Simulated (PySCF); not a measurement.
Positional isomers: norbornane mercapto+boryl. All species are isolated molecules in the gas phase. One relaxed conformer stands for each flexible species; it need not be the lowest. Strings in code marks are SMILES.

Calculation: ωB97X-D3(BJ)/def2-TZVP // PBE0-D3(BJ)/def2-SVP run with PySCF 2.14.0. Excitations are Tamm–Dancoff values on a coarser integration grid. The basis has no diffuse functions, so Rydberg states are missing or too high.

```tsv
species	HOMO–LUMO gap (eV)	T1 excitation (TDA) (eV)	S1 excitation (TDA) (eV)
`B[C@@]12CC[C@@H](C1)[C@@H](S)C2`	9.90	5.17	5.64
`[C@@H]1(S)[C@]2(B)CC[C@H]1CC2`	10.02	5.05	5.42
`B[C@]12CC[C@](S)(CC1)C2`	9.84	5.15	5.61
`B[C@@H]1[C@@H]2CC[C@@H](C2)[C@H]1S`	9.90	5.11	5.52
`B[C@@H]1[C@H]2CC[C@@]1(CC2)S`	9.85	5.13	5.52
`B[C@@H]1[C@@H]2CC[C@H]1[C@H](S)C2`	9.85	5.12	5.59
`B[C@@H]1C[C@@]2(S)CC[C@@H]1C2`	9.85	5.16	5.62
`B[C@@H]1C[C@@H]2C[C@H]1[C@H](S)C2`	10.09	5.14	5.59
`B[C@@H]1C[C@@H]2C[C@H]1C[C@@H]2S`	10.04	5.18	5.66
`B[C@@H]1C[C@H]2CC[C@]1(S)C2`	9.92	5.19	5.60
`B[C@@H]1C[C@@H]2CC[C@H]1[C@@H]2S`	10.15	5.17	5.63
```
